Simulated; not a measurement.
Task: These are the eigenvalues of the occupied orbitals of an atom or ion with whole-number occupations (eV). Method: scalar-relativistic Kohn-Sham, PBEsol, spin-polarised, spherical densities, finite nucleus; Fermi nuclear charge, rms radius of each element as measured or else 0.836 A^(1/3) + 0.57 fm; computed with a radial shooting solver on a logarithmic mesh with Libxc functionals.

1s up: -151032.3
1s down: -151031.9
2s up: -30341.97
2s down: -30341.71
2p up: -24391.48
2p down: -24391.12
3s up: -8723.090
3s down: -8722.798
3p up: -7106.929
3p down: -7106.617
3d up: -5927.132
3d down: -5926.833
4s up: -3126.054
4s down: -3125.598
4p up: -2594.593
4p down: -2594.103
4d up: -2141.490
4d down: -2140.942
4f up: -1694.386
4f down: -1693.835
5s up: -1472.887
5s down: -1470.479
5p up: -1277.538
5p down: -1274.920

Which element is it, and in what charge state? The configuration may be excited. Open shells, if any, are filled with parallel spins first.

Result: Z = 102, nobelium, charge +35: No35+ in [Kr] 4d10 4f14 5s2 5p5. The list shows which subshells hold electrons but not how many an open one holds; the 1s level, -5550.3 hartree, gives Z - s = 105.4 by -(Z - s)^2/2, which with screening and relativity narrows Z to a few neighbours, and the depths of the outer levels then fix element, charge and occupations together.

The run behind this needed 0.27 s of wall time on one thread (processor not recorded).
